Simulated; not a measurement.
## Energy profile

The step: C₂H₇AlS ([CH3][CH2][AlH][SH]) → AlHS ([AlH][S]) + C₂H₆ (CC); bonds formed: C2–H5; bonds broken: Al1–C2, S4–H5 (atoms numbered as in the saddle structure below).

Al1  (-1.022, 1.167, 0.667)
C2  (0.697, 0.080, 0.117)
C3  (0.137, -1.238, -0.412)
S4  (-0.896, 2.608, -0.818)
H5  (0.223, 1.276, -0.524)
H6  (-1.745, 0.500, 1.895)
H7  (1.609, 0.355, -0.424)
H8  (1.031, 0.006, 1.164)
H9  (-0.186, -1.129, -1.450)
H10  (-0.728, -1.584, 0.163)
H11  (0.878, -2.042, -0.377)
(Å)

Electronic energies by CCSD(T) at an estimated basis limit (MP2 extrapolated from triple and quadruple zeta, plus CCSD(T) − MP2 in triple zeta), on PBE0-D4/def2-TZVP structures; C$_{2}$H$_{7}$AlS, singlet; no counterpoise correction. Basis: def2-TZVPP and def2-QZVPP; cores frozen in the correlated methods. Extrapolation: Hartree–Fock as exp(−7.88 √X), correlation as X^−2.97.

Q: Give the profile in kcal/mol, counted from the start structure. (To be estimated.)

A: By the calculation:
```csv
point,kcal/mol
start structure,0.00
saddle,44.43
end structure,17.98
"separated: AlHS (linked as [AlH][S]; Al1, S4, H6; singlet) + C$_{2}$H$_{6}$ (linked as [CH3][CH3]; C2, C3, H5, H7, H8, H9, H10, H11; singlet)",19.74
```

The T1 diagnostic stays at or below 0.019.

For scale, one of the runs: CCSD(T)/def2-TZVPP, 244 basis functions, launched by `dft run in.yaml --threads 4 --pin off --events-out ev --progress --plain --max-ram 9574MiB`. Time: 98 s of wall clock on 4 CPU threads of an Intel Xeon; the host was shared. Peak host memory: 4.5 GiB.
